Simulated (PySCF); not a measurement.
NMR problem set

PySCF 2.14.0 with density-fitted response routines calculation with geometry from GFN2-xTB and NMR shieldings at PBE0/pcSseg-1/GIAO; one computed conformer, non-relativistic Hamiltonian, no solvent, fast rotation and ring inversion assumed for equivalent nuclei.

Chemical shifts δ = σref − σ; TMS for 1H (σ = 31.72 ppm), 13C (σ = 186.93 ppm), all at this level. Splittings of carbon signals by F and P are missing where no couplings were computed. Where no couplings were computed, multiplicities follow the n + 1 count of equivalent neighbours, and m marks all less simple cases (inequivalent or close neighbours, rings, F or P nearby). Shifts are as computed. Against solution values, carbons near 30 ppm lie about +3 ppm off and those near 130 ppm about +5 ppm. Of 1211 compounds with measured shifts, 218 miss one by over three times the rms of a fit or turn the order of signals round; such compounds aren't used in these exercises.

(1) C$_{5}$H$_{8}$O$_{2}$. 1H NMR (400 MHz, computed): δ 6.98 (m, 1H), 6.32 (m, 1H), 6.20 (m, 1H), 4.24 (q, 2H), 1.38 (t, 3H). 13C{1H} NMR (computed): δ 172.3 (C), 140.2 (CH2), 136.7 (CH), 63.9 (CH2), 16.1 (CH3). What is it?

(2) C$_{6}$H$_{10}$F$_{2}$O. 1H NMR (500 MHz, computed): δ 2.05 (m, 1H), 1.74 (m, 3H), 1.15 (d, 3H), 1.07 (d, 3H). 13C{1H} NMR (computed): δ 173.7 (C), 100.3 (C), 42.8 (CH), 26.2 (CH3), 19.5 (CH3), 17.8 (CH3). Give a structure.

(3) C$_{6}$H$_{11}$NO$_{2}$Si. 1H NMR (300 MHz, computed): δ 5.48 (sept, 1H), 4.39 (t, 2H), 1.79 (t, 2H), 1.40 (d, 6H). 13C{1H} NMR (computed): δ 182.7, 122.8, 69.6, 23.9, -1.2. Identify the compound.

Answers

(1) SMILES C(OC(C=C)=O)C. The formula gives 2 degrees of unsaturation (no ring in the answer). 5 carbon signals for 5 carbons: no two carbons are equivalent. Carbon types of the structure: 1 × C, 1 × CH, 2 × CH2, 1 × CH3, which accounts for all hydrogens. δC 172.3: ester carbonyl carbon; it is a carbonyl in resonance with an O or N lone pair, the region of acids, esters and amides. δC 140.2: β carbon of a C=C–C=O unit; conjugation with the carbonyl draws π density from the β position. δC 136.7: α carbon of a C=C–C=O unit; the olefinic region. δC 63.9: sp3 CH2 bonded to O; the inductive effect lowers its shielding.

The data come from this structure; uniqueness wasn't tested.

(2) `CC(C)[C@](C)(F)C(=O)F`. The formula gives 1 degree of unsaturation (no ring in the answer). 6 carbon signals for 6 carbons: no two carbons are equivalent. Carbon types of the structure: 2 × C, 1 × CH, 3 × CH3, which accounts for all hydrogens. δC 173.7: carbonyl carbon. δC 100.3: fully substituted sp3 carbon bonded to F, α to a carbonyl; the inductive effect lowers its shielding. δC 42.8: sp3 CH; saturated and bonded to C and H only. δC 26.2, 19.5, 17.8: methyl carbon; aliphatic region, no heteroatom directly attached.

This is the structure that produced the data.

(3) `CC(C)OC(=O)[SiH2]CC#N`. Rings plus π bonds: 3 (no ring in the answer). 5 carbon signals for 6 carbons: some carbons are equivalent by symmetry or fast rotation. Carbon types of the structure: 2 × C, 1 × CH, 1 × CH2, 2 × CH3, leaving 2 H on heteroatoms. δC 182.7: carbonyl carbon. δC 122.8: nitrile carbon; C≡N carbons fall here, among the sp2 signals but without a proton. δC 69.6: sp3 CH bonded to O; pulled downfield by the heteroatom. δC -1.2: sp3 CH2 bonded to Si, α to a nitrile; an electropositive neighbour leaves it electron-rich and shielded.

This is the structure that produced the data.

Run times: 3 timed runs behind this (PBE0/pcSseg-1 NMR shielding; inputs of 15 to 21 atoms) took 14 to 96 s of wall time each, on one thread of Arm Neoverse N1 (where recorded). Some hosts were shared with other jobs.
